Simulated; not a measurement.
**Question.** Predict a relaxed structure of (H2Al-mu-OMe)2 (C2H10Al2O2), charge 0, singlet, at PBE-D4/def2-SVP.

**Answer.** 
```xyz
16

Al   -0.971   -0.048   -1.056
H    -0.504    0.278   -2.553
H    -2.486   -0.425   -0.701
O    -0.343    1.142    0.263
C    -1.056    2.216    0.873
Al    0.969    0.047    1.056
H     0.500   -0.279    2.552
H     2.484    0.423    0.701
O     0.342   -1.142   -0.264
C     1.058   -2.216   -0.872
H    -2.129    2.173    0.592
H    -0.639    3.192    0.547
H    -0.986    2.146    1.979
H     0.709   -3.190   -0.471
H     2.146   -2.113   -0.674
H     0.905   -2.204   -1.972
```
 This is one stationary point.

The PBE-D4/def2-SVP relaxation behind this (16 atoms in its input) took 9.5 s on 4 threads of AMD EPYC 9R45. The host was shared, and the program was a development build.
